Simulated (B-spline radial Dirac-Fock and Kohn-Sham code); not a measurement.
**Binding energies of Pa**

System: the Pa atom in the configuration [Rn] 5f2 6d3 (an excited configuration); nuclear rms radius 5.6995 fm (A = 231).

Method: relaxed Dirac-Fock hole states (ΔSCF) with Breit and QED corrections and a finite nucleus. Computed with a radial B-spline solver. Correlation energy is missing from these numbers. Energies are counted from the vacuum level.

All terms are in eV, carry their sign (relaxation lowers the binding energy) and add up to the binding energy; ⟨r⟩ is the mean radius of the orbital in the initial state.

```csv
subshell,−ε (Koopmans),relaxation,Breit,QED,binding energy,⟨r⟩ (bohr)
K (1s),113410.1,-105.96,-461.88,-246.22,112596.0,0.014
L1 (2s),21278.2,-64.47,-56.89,-40.42,21116.4,0.057
L2 (2p1/2),20482.7,-70.21,-94.15,-2.93,20315.4,0.047
L3 (2p3/2),16853.1,-64.35,-50.73,-5.19,16732.8,0.057
M1 (3s),5432.6,-37.48,-11.13,-9.52,5374.5,0.149
M2 (3p1/2),5072.2,-39.05,-18.86,-0.97,5013.4,0.141
M3 (3p3/2),4229.6,-35.81,-9.43,-1.38,4183.0,0.159
M4 (3d3/2),3659.7,-39.48,-8.22,0.67,3612.7,0.137
M5 (3d5/2),3489.1,-38.41,-5.38,0.24,3445.6,0.143
N1 (4s),1417.6,-18.52,-2.48,-2.51,1394.1,0.326
N2 (4p1/2),1254.8,-18.65,-4.34,-0.20,1231.6,0.324
N3 (4p3/2),1033.5,-16.95,-1.83,-0.31,1014.5,0.359
N4 (4d3/2),772.4,-17.18,-1.30,0.20,754.1,0.357
N5 (4d5/2),731.3,-16.68,-0.62,0.10,714.0,0.367
N6 (4f5/2),387.1,-17.41,0.07,0.18,370.0,0.359
N7 (4f7/2),376.7,-17.14,0.37,0.14,360.0,0.364
O1 (5s),324.9,-8.71,-0.50,-0.60,315.1,0.687
O2 (5p1/2),259.9,-8.41,-0.87,-0.03,250.5,0.716
O3 (5p3/2),208.6,-7.61,-0.29,-0.05,200.6,0.791
O4 (5d3/2),109.9,-6.84,-0.12,0.05,103.0,0.892
O5 (5d5/2),102.1,-6.60,0.01,0.03,95.55,0.920
"O6,7 (5f)",5.89,-3.48,0.09,0.02,2.51,1.617
P1 (6s),53.93,-3.34,-0.09,-0.12,50.37,1.545
P2 (6p1/2),33.47,-2.88,-0.14,-0.01,30.45,1.719
P3 (6p3/2),24.57,-2.33,-0.04,-0.01,22.20,1.951
"P4,5 (6d)",3.57,-0.63,0.00,0.00,2.94,3.811
```

For the deepest level, K (1s), the Breit terms make up -0.410 % of the binding energy, QED -0.219 % and orbital relaxation -0.094 %.
